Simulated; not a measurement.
The gradient vanishes at this geometry of AlBH2 (point group Cs).

```xyz
4

Al    -0.1225    -0.0570    -1.0281
B     -0.1008     0.1601     1.0410
H      1.0398    -0.6816    -1.9188
H     -0.8166     0.5787     1.9058
```
Charge 0, spin multiplicity 1.

Q: A frequency calculation with frozen-core CCSD(T)/def2-TZVP, restricted follows. What does it show?

A: Minimum. Modes (cm⁻¹): 356, 401, 543, 657, 1899, 2641. Another start of this set ends 130.9 kJ/mol lower at this level ([BH2][Al]; C2v). The log notes that the restricted HF determinant, a minimum among restricted ones, is lowered by spin polarisation, as is common in HF with low-lying triplets, stretched bonds or diradicals. The multiplicity was held at 1; other spin states were not compared, and one may lie lower. The T1 diagnostic is 0.028, a warning sign for a single-reference method.
